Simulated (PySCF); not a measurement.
PySCF input file for Al(F)(Me)(NCO) (C2H3AlFNO), SMILES [CH3][Al]([F])[N]=C=O, PBE/def2-TZVP. Coordinates come from a r2SCAN-D4/def2-SVP optimisation. The structure was generated by enumeration; whether it is a known compound was not checked. The values are those of a single conformer.

```python
import numpy as np
from pyscf import gto, scf, dft, lo
from pyscf.data import radii
from pyscf.prop.polarizability import rks as pol

mol = gto.M(
    atom='''
    Al   -0.75388204    0.41724384   -0.25715382
    F    -2.19314661   -0.33347518    0.10718672
    C    -0.72690595    2.11353466   -1.17084111
    H     0.28285167    2.39192089   -1.51062936
    H    -1.08670035    2.91844274   -0.50686822
    H    -1.39706367    2.11126976   -2.04629728
    N     0.70939204   -0.44101928    0.26053803
    C     1.68078640   -1.05234327    0.62897742
    O     2.63133392   -1.64056750    0.98369125
    ''',
    basis='def2-TZVP',
    charge=0,
    spin=0,
    max_memory=1600,
    verbose=4,
)
mf = dft.RKS(mol, xc='pbe').density_fit(auxbasis='def2-universal-jkfit')
mf.grids.level = 3
mf.conv_tol = 1e-10
mf.max_cycle = 100
mf.kernel()
mf.analyze()

dm = mf.make_rdm1()
dma, dmb = (dm[0], dm[1]) if dm.ndim == 3 else (dm / 2, dm / 2)
S, Zs, sl = mol.intor('int1e_ovlp'), mol.atom_charges(), mol.aoslice_by_atom()[:, 2:]
def atom_sum(d, blocks=sl):
    return np.array([d[p0:p1].sum() for p0, p1 in blocks])
pop = {'Mulliken': (atom_sum(np.diag(dma @ S)), atom_sum(np.diag(dmb @ S)))}
for name, c in (('lowdin', lo.orth_ao(mol, 'lowdin', pre_orth_ao=None)), ('meta_lowdin', lo.orth_ao(mol, 'meta_lowdin'))):
    c = S @ c
    pop[name] = (atom_sum(np.diag(c.T @ dma @ c)), atom_sum(np.diag(c.T @ dmb @ c)))
orbo = mf.mo_coeff[:, mf.mo_occ > 0]
c = S @ lo.vec_lowdin(lo.iao.iao(mol, orbo), S)
ref = lo.iao.reference_mol(mol).aoslice_by_atom()[:, 2:]
pop['IAO'] = (atom_sum(np.diag(c.T @ dma @ c), ref), atom_sum(np.diag(c.T @ dmb @ c), ref))
for name, (a, b) in pop.items():
    print(name, 'charges', (Zs - a - b).round(4), 'spin', (a - b).round(4))
PS, RS = (dma + dmb) @ S, (dma - dmb) @ S
mayer = np.array([[(PS[a:b, c:d] * PS[c:d, a:b].T + RS[a:b, c:d] * RS[c:d, a:b].T).sum() for c, d in sl] for a, b in sl])
c = S @ lo.orth_ao(mol, 'lowdin', pre_orth_ao=None)
wa, wb = c.T @ dma @ c, c.T @ dmb @ c
wiberg = np.array([[2 * (wa[a:b, e:f]**2 + wb[a:b, e:f]**2).sum() for e, f in sl] for a, b in sl])
for i in range(mol.natm):
    for j in range(i):
        if max(mayer[i, j], wiberg[i, j]) > 0.1:
            print(f'bond order {mol.atom_symbol(j)}{j + 1}-{mol.atom_symbol(i)}{i + 1}: Mayer {mayer[i, j]:.3f}, Wiberg (Lowdin) {wiberg[i, j]:.3f}')
# multipoles about the centre of nuclear charge
Zn = np.array([gto.charge(mol.atom_pure_symbol(i)) for i in range(mol.natm)])
O = Zn @ mol.atom_coords() / Zn.sum()
R = mol.atom_coords() - O
with mol.with_common_orig(O):
    r, rr = mol.intor('int1e_r'), mol.intor('int1e_rr').reshape(3, 3, mol.nao, mol.nao)
dip = (Zs @ R - np.einsum('xij,ij->x', r, dma + dmb)) * 2.541746473
q2 = np.einsum('a,ax,ay->xy', Zs, R, R) - np.einsum('xyij,ij->xy', rr, dma + dmb)
quad = (1.5 * q2 - 0.5 * np.trace(q2) * np.eye(3)) * 1.3450342
print('dipole / D', dip.round(4), 'traceless quadrupole (Buckingham) / D A', quad.round(4))
# charges fitted to the electrostatic potential on shells of 1.4 to 2.0 van der Waals radii
rv = radii.VDW[Zn]
leb = dft.LebedevGrid.MakeAngularGrid(50)[:, :3]
pts = np.vstack([p for s in (1.4, 1.6, 1.8, 2.0) for i in range(mol.natm) for p in [mol.atom_coord(i) + s * rv[i] * leb]
                 for p in [p[(np.linalg.norm(p[:, None] - mol.atom_coords(), axis=2) >= s * rv - 1e-6).all(1)]]])
A = 1 / np.linalg.norm(pts[:, None] - mol.atom_coords(), axis=2)
V = A @ Zs - np.hstack([np.einsum('gij,ij->g', mol.intor('int1e_grids', grids=p), dma + dmb) for p in np.array_split(pts, 40)])
n = mol.natm
esp = np.linalg.solve(np.block([[A.T @ A, np.ones((n, 1))], [np.ones((1, n)), np.zeros((1, 1))]]), np.r_[A.T @ V, mol.charge])[:n]
print('ESP charges', esp.round(4))
p = pol.Polarizability(mf)
p.max_cycle_cphf = 60
try:
    alpha = p.polarizability()
except RuntimeError as err:
    print('polarisability failed:', err)
```

Output:

```
PySCF version 2.14.0

[INPUT] verbose = 4
[INPUT] num. atoms = 9
[INPUT] num. electrons = 52
[INPUT] charge = 0
[INPUT] spin (= nelec alpha-beta = 2S) = 0
[INPUT] symmetry False subgroup None
[INPUT] Mole.unit = angstrom
[INPUT] Symbol           X                Y                Z      unit          X                Y                Z       unit  Magmom
[INPUT]  1 Al    -0.753882040000   0.417243840000  -0.257153820000 AA   -1.424630585828   0.788476584762  -0.485950291686 Bohr   0.0
[INPUT]  2 F     -2.193146610000  -0.333475180000   0.107186720000 AA   -4.144446443918  -0.630176759540   0.202553544990 Bohr   0.0
[INPUT]  3 C     -0.726905950000   2.113534660000  -1.170841110000 AA   -1.373653163817   3.994001662176  -2.212569033282 Bohr   0.0
[INPUT]  4 H      0.282851670000   2.391920890000  -1.510629360000 AA    0.534512190176   4.520075393726  -2.854675766127 Bohr   0.0
[INPUT]  5 H     -1.086700350000   2.918442740000  -0.506868220000 AA   -2.053566040969   5.515057488825  -0.957842117046 Bohr   0.0
[INPUT]  6 H     -1.397063670000   2.111269760000  -2.046297280000 AA   -2.640067714880   3.989721621476  -3.866941428642 Bohr   0.0
[INPUT]  7 N      0.709392040000  -0.441019280000   0.260538030000 AA    1.340556670547  -0.833405654853   0.492345521734 Bohr   0.0
[INPUT]  8 C      1.680786400000  -1.052343270000   0.628977420000 AA    3.176225969894  -1.988640569329   1.188595062336 Bohr   0.0
[INPUT]  9 O      2.631333920000  -1.640567500000   0.983691250000 AA    4.972500451078  -3.100223263862   1.858907053631 Bohr   0.0

nuclear repulsion = 245.316623444386
number of shells = 80
number of NR pGTOs = 317
number of NR cGTOs = 210
basis = def2-TZVP
ecp = {}


[settings echo left out]
init E= -550.52295493109
  HOMO = -0.347737373818357  LUMO = -0.0808826976843555  gap/eV = 7.26149
cycle= 1 E= -549.844700879016  delta_E= 0.678  |g|= 1.14  |ddm|= 2.82
  HOMO = -0.158416220800397  LUMO = -0.0292958674633299  gap/eV = 3.51354
cycle= 2 E= -548.729947984751  delta_E= 1.11  |g|= 2.71  |ddm|= 2.17
  HOMO = -0.238522247927058  LUMO = -0.0451628299950268  gap/eV = 5.26158
cycle= 3 E= -549.984897806405  delta_E= -1.25  |g|= 0.681  |ddm|= 1.64
  HOMO = -0.268415142244439  LUMO = -0.058182814630675  gap/eV = 5.72071
cycle= 4 E= -550.080207324883  delta_E= -0.0953  |g|= 0.204  |ddm|= 0.45
  HOMO = -0.272910656340434  LUMO = -0.0612911300924965  gap/eV = 5.75846
cycle= 5 E= -550.086479748525  delta_E= -0.00627  |g|= 0.101  |ddm|= 0.147
  HOMO = -0.269615355938613  LUMO = -0.0610130554677691  gap/eV = 5.67636
cycle= 6 E= -550.088602872401  delta_E= -0.00212  |g|= 0.0238  |ddm|= 0.0674
  HOMO = -0.268366103934258  LUMO = -0.0602026827675154  gap/eV = 5.66442
cycle= 7 E= -550.088702172597  delta_E= -9.93e-05  |g|= 0.0104  |ddm|= 0.0146
  HOMO = -0.268207429427414  LUMO = -0.0599965001240248  gap/eV = 5.66571
cycle= 8 E= -550.08872320899  delta_E= -2.1e-05  |g|= 0.00265  |ddm|= 0.00654
  HOMO = -0.268531568712163  LUMO = -0.0600679088284104  gap/eV = 5.67259
cycle= 9 E= -550.088724484  delta_E= -1.28e-06  |g|= 0.000851  |ddm|= 0.00211
  HOMO = -0.268491342420465  LUMO = -0.0601088480411466  gap/eV = 5.67038
cycle= 10 E= -550.088724666346  delta_E= -1.82e-07  |g|= 0.000158  |ddm|= 0.000739
  HOMO = -0.268489794002439  LUMO = -0.0600960012232377  gap/eV = 5.67068
cycle= 11 E= -550.088724671355  delta_E= -5.01e-09  |g|= 6.47e-05  |ddm|= 0.00017
  HOMO = -0.268490057728859  LUMO = -0.0600972922985398  gap/eV = 5.67066
cycle= 12 E= -550.088724672095  delta_E= -7.4e-10  |g|= 5.39e-06  |ddm|= 4.04e-05
  HOMO = -0.268489778544701  LUMO = -0.0600970719068616  gap/eV = 5.67065
cycle= 13 E= -550.088724672101  delta_E= -6.37e-12  |g|= 1.13e-06  |ddm|= 3.69e-06
  HOMO = -0.268489795252201  LUMO = -0.0600971134780337  gap/eV = 5.67065
Extra cycle  E= -550.0887246721  delta_E= 1.14e-12  |g|= 3.07e-06  |ddm|= 2.19e-06
converged SCF energy = -550.0887246721
**** SCF Summaries ****
Total Energy =                        -550.088724672100057
Nuclear Repulsion Energy =             245.316623444385527
One-electron Energy =                -1246.929332039037945
Two-electron Energy =                  451.523983922552361
Two-electron Coulomb Energy =          507.724495362218761
DFT Exchange-Correlation Energy =      -56.200511439666414
HOMO-LUMO gap [eV] =                     5.670653707499889
**** MO energy ****
MO #1   energy= -55.3965375486236  occ= 2
MO #2   energy= -24.2222562529999  occ= 2
MO #3   energy= -18.7944607854033  occ= 2
MO #4   energy= -13.9953799678946  occ= 2
MO #5   energy= -10.0061984004534  occ= 2
MO #6   energy= -9.88403011881381  occ= 2
MO #7   energy= -3.95631593245116  occ= 2
MO #8   energy= -2.56425298644351  occ= 2
MO #9   energy= -2.55671668396606  occ= 2
MO #10  energy= -2.55399405887693  occ= 2
MO #11  energy= -1.04330580810554  occ= 2
MO #12  energy= -1.01425003880275  occ= 2
MO #13  energy= -0.844002719117661 occ= 2
MO #14  energy= -0.634708945162622 occ= 2
MO #15  energy= -0.501212904425756 occ= 2
[...]
pop of  0 Al 4f+0         0.00057
pop of  0 Al 4f+1         0.00036
pop of  0 Al 4f+2         0.00043
pop of  0 Al 4f+3         0.00090
pop of  1 F 1s            1.99995
pop of  1 F 2s            1.83829
pop of  1 F 3s            0.00137
pop of  1 F 4s            0.00025
pop of  1 F 5s            0.00004
pop of  1 F 2px           1.86783
pop of  1 F 2py           1.89835
pop of  1 F 2pz           1.89306
pop of  1 F 3px           0.00106
pop of  1 F 3py           0.00173
pop of  1 F 3pz           0.00157
pop of  1 F 4px           0.00065
pop of  1 F 4py           0.00023
pop of  1 F 4pz           0.00011
pop of  1 F 3dxy          0.00214
pop of  1 F 3dyz          0.00039
pop of  1 F 3dz^2         0.00084
pop of  1 F 3dxz          0.00135
pop of  1 F 3dx2-y2       0.00168
pop of  1 F 4dxy          0.00041
pop of  1 F 4dyz          0.00007
pop of  1 F 4dz^2         0.00016
pop of  1 F 4dxz          0.00024
pop of  1 F 4dx2-y2       0.00030
pop of  1 F 4f-3          0.00005
pop of  1 F 4f-2          0.00002
pop of  1 F 4f-1          0.00001
pop of  1 F 4f+0          0.00001
pop of  1 F 4f+1          0.00002
pop of  1 F 4f+2          0.00001
pop of  1 F 4f+3          0.00003
pop of  2 C 1s            1.99985
pop of  2 C 2s            1.09294
pop of  2 C 3s            0.00141
pop of  2 C 4s            0.00301
pop of  2 C 5s            0.00029
pop of  2 C 2px           1.13625
pop of  2 C 2py           1.25831
pop of  2 C 2pz           1.16646
pop of  2 C 3px           0.00102
pop of  2 C 3py           0.00197
pop of  2 C 3pz           0.00106
pop of  2 C 4px           0.00014
pop of  2 C 4py           0.00043
pop of  2 C 4pz           0.00019
pop of  2 C 3dxy          0.00029
pop of  2 C 3dyz          0.00060
pop of  2 C 3dz^2         0.00034
pop of  2 C 3dxz          0.00076
pop of  2 C 3dx2-y2       0.00087
pop of  2 C 4dxy          0.00029
pop of  2 C 4dyz          0.00026
pop of  2 C 4dz^2         0.00022
pop of  2 C 4dxz          0.00024
pop of  2 C 4dx2-y2       0.00026
pop of  2 C 4f-3          0.00018
pop of  2 C 4f-2          0.00018
pop of  2 C 4f-1          0.00003
pop of  2 C 4f+0          0.00003
pop of  2 C 4f+1          0.00040
pop of  2 C 4f+2          0.00100
pop of  2 C 4f+3          0.00013
pop of  3 H 1s            0.84933
pop of  3 H 2s            0.00332
pop of  3 H 3s            0.00232
pop of  3 H 2px           0.00043
pop of  3 H 2py           0.00017
pop of  3 H 2pz           0.00010
pop of  4 H 1s            0.84688
pop of  4 H 2s            0.00336
pop of  4 H 3s            0.00227
pop of  4 H 2px           0.00009
pop of  4 H 2py           0.00042
pop of  4 H 2pz           0.00024
pop of  5 H 1s            0.84732
pop of  5 H 2s            0.00341
pop of  5 H 3s            0.00230
pop of  5 H 2px           0.00020
pop of  5 H 2py           0.00018
pop of  5 H 2pz           0.00034
pop of  6 N 1s            1.99989
pop of  6 N 2s            1.30711
pop of  6 N 3s            0.00512
pop of  6 N 4s            0.00162
pop of  6 N 5s            0.00023
pop of  6 N 2px           1.34215
pop of  6 N 2py           1.39573
pop of  6 N 2pz           1.41308
pop of  6 N 3px           0.00346
pop of  6 N 3py           0.00472
pop of  6 N 3pz           0.00520
pop of  6 N 4px           0.00140
pop of  6 N 4py           0.00052
pop of  6 N 4pz           0.00022
pop of  6 N 3dxy          0.00281
pop of  6 N 3dyz          0.00045
pop of  6 N 3dz^2         0.00077
pop of  6 N 3dxz          0.00108
pop of  6 N 3dx2-y2       0.00101
pop of  6 N 4dxy          0.00036
pop of  6 N 4dyz          0.00010
pop of  6 N 4dz^2         0.00015
pop of  6 N 4dxz          0.00025
pop of  6 N 4dx2-y2       0.00027
pop of  6 N 4f-3          0.00087
pop of  6 N 4f-2          0.00059
pop of  6 N 4f-1          0.00016
pop of  6 N 4f+0          0.00031
pop of  6 N 4f+1          0.00040
pop of  6 N 4f+2          0.00027
pop of  6 N 4f+3          0.00057
pop of  7 C 1s            1.99985
pop of  7 C 2s            0.80559
pop of  7 C 3s            0.01321
pop of  7 C 4s            0.00151
pop of  7 C 5s            0.00036
pop of  7 C 2px           0.90636
pop of  7 C 2py           0.88998
pop of  7 C 2pz           0.87817
pop of  7 C 3px           0.01464
pop of  7 C 3py           0.00841
pop of  7 C 3pz           0.00572
pop of  7 C 4px           0.00093
pop of  7 C 4py           0.00046
pop of  7 C 4pz           0.00023
pop of  7 C 3dxy          0.00243
pop of  7 C 3dyz          0.00164
pop of  7 C 3dz^2         0.00170
pop of  7 C 3dxz          0.00324
pop of  7 C 3dx2-y2       0.00475
pop of  7 C 4dxy          0.00018
pop of  7 C 4dyz          0.00009
pop of  7 C 4dz^2         0.00010
pop of  7 C 4dxz          0.00018
pop of  7 C 4dx2-y2       0.00023
pop of  7 C 4f-3          0.00243
pop of  7 C 4f-2          0.00154
pop of  7 C 4f-1          0.00036
pop of  7 C 4f+0          0.00088
pop of  7 C 4f+1          0.00089
pop of  7 C 4f+2          0.00059
pop of  7 C 4f+3          0.00109
pop of  8 O 1s            1.99993
pop of  8 O 2s            1.66352
pop of  8 O 3s            0.01038
pop of  8 O 4s            0.00056
pop of  8 O 5s            0.00007
pop of  8 O 2px           1.51412
pop of  8 O 2py           1.55145
pop of  8 O 2pz           1.55739
pop of  8 O 3px           0.00308
pop of  8 O 3py           0.00352
pop of  8 O 3pz           0.00363
pop of  8 O 4px           0.00037
pop of  8 O 4py           0.00024
pop of  8 O 4pz           0.00018
pop of  8 O 3dxy          0.00600
pop of  8 O 3dyz          0.00160
pop of  8 O 3dz^2         0.00223
pop of  8 O 3dxz          0.00363
pop of  8 O 3dx2-y2       0.00388
pop of  8 O 4dxy          0.00042
pop of  8 O 4dyz          0.00009
pop of  8 O 4dz^2         0.00013
pop of  8 O 4dxz          0.00021
pop of  8 O 4dx2-y2       0.00020
pop of  8 O 4f-3          0.00045
pop of  8 O 4f-2          0.00028
pop of  8 O 4f-1          0.00006
pop of  8 O 4f+0          0.00016
pop of  8 O 4f+1          0.00016
pop of  8 O 4f+2          0.00010
pop of  8 O 4f+3          0.00019
 [note: PySCF takes these on meta-Lowdin orbitals]
 ** Mulliken atomic charges  **
charge of    0Al =      1.11113
charge of    1F =     -0.51224
charge of    2C =     -0.66938
charge of    3H =      0.14432
charge of    4H =      0.14674
charge of    5H =      0.14625
charge of    6N =     -0.49087
charge of    7C =      0.45226
charge of    8O =     -0.32821
Dipole moment(X, Y, Z, Debye): -0.46904,  2.31940, -1.27917
Mulliken charges [ 0.564  -0.308  -0.5525  0.153   0.1489  0.152  -0.1943  0.2182 -0.1814] spin [0. 0. 0. 0. 0. 0. 0. 0. 0.]
lowdin charges [ 0.0836  0.0017 -0.4721  0.1477  0.1516  0.1502  0.0939 -0.3559  0.1993] spin [0. 0. 0. 0. 0. 0. 0. 0. 0.]
meta_lowdin charges [ 1.1111 -0.5122 -0.6694  0.1443  0.1467  0.1463 -0.4909  0.4523 -0.3282] spin [0. 0. 0. 0. 0. 0. 0. 0. 0.]
IAO charges [ 1.2937 -0.5467 -0.8353  0.1728  0.1748  0.1744 -0.5853  0.4922 -0.3405] spin [0. 0. 0. 0. 0. 0. 0. 0. 0.]
bond order Al1-F2: Mayer 1.161, Wiberg (Lowdin) 1.715
bond order Al1-C3: Mayer 1.033, Wiberg (Lowdin) 1.211
bond order Al1-H4: Mayer 0.019, Wiberg (Lowdin) 0.116
bond order C3-H4: Mayer 0.940, Wiberg (Lowdin) 0.882
bond order Al1-H5: Mayer 0.030, Wiberg (Lowdin) 0.123
bond order C3-H5: Mayer 0.934, Wiberg (Lowdin) 0.875
bond order Al1-H6: Mayer 0.023, Wiberg (Lowdin) 0.119
bond order C3-H6: Mayer 0.938, Wiberg (Lowdin) 0.878
bond order Al1-N7: Mayer 1.117, Wiberg (Lowdin) 1.252
bond order Al1-C8: Mayer 0.042, Wiberg (Lowdin) 0.314
bond order N7-C8: Mayer 1.922, Wiberg (Lowdin) 2.471
bond order N7-O9: Mayer 0.221, Wiberg (Lowdin) 0.307
bond order C8-O9: Mayer 2.123, Wiberg (Lowdin) 2.835
dipole / D [-0.469   2.3194 -1.2792] traceless quadrupole (Buckingham) / D A [[-10.7657   1.7422  -1.6179]
 [  1.7422   3.3504   3.3458]
 [ -1.6179   3.3458   7.4153]]
ESP charges [ 1.2493 -0.4626 -1.0178  0.2316  0.2335  0.2315 -0.7478  0.6409 -0.3586]
Isotropic polarizability 56.1699247849
Polarizability anisotropy 16.7214642447
 [note: PySCF takes this from the diagonal elements only (xx 64.93, yy 57.76, zz 45.82 bohr^3), so it depends on the orientation; the off-diagonal elements are large here (xy -15.08, xz 9.08, yz -9.94 bohr^3) and the true, rotation-invariant anisotropy is much larger]
```

Self-consistency was reached.

Cost: very roughly 2.3 core-minutes.
